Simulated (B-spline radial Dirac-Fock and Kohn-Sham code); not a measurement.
## Elastic scattering of 329 eV electrons by atomic rutherfordium

The computed values come from a radial atomic solver: relativistic (Dirac) partial waves in the static field of the Dirac-Fock atom with Furness-McCarthy exchange, without polarisation or absorption potentials.

```tsv
θ (°)	dσ/dΩ (a₀²/sr)	Sherman function
0	140	0.000
0.5	140	0.000
1	138	0.000
2	130	-0.001
4	103	-0.002
8	44.1	-0.008
12	12.6	-0.027
16	3.40	-0.064
24	3.04	0.045
32	2.88	0.113
45	0.193	0.542
60	0.819	-0.255
75	0.675	-0.137
90	0.0905	0.662
105	0.179	0.134
120	0.119	-0.443
135	0.443	-0.114
150	0.0504	-0.076
165	0.625	0.022
180	1.71	0.000
```

The total elastic cross section is 14.6 a₀², the first transport cross section 4.26 a₀² and the second, weighted with (3/2) sin²θ, 5.45 a₀². The mean deflection is ⟨1 − cos θ⟩ = 0.291, and 9.8 % of the collisions scatter beyond 90°.

On this grid of angles the cross section has minima near 45°, 90°, 120°, 150°, from interference among the few low partial waves with large phase shifts.
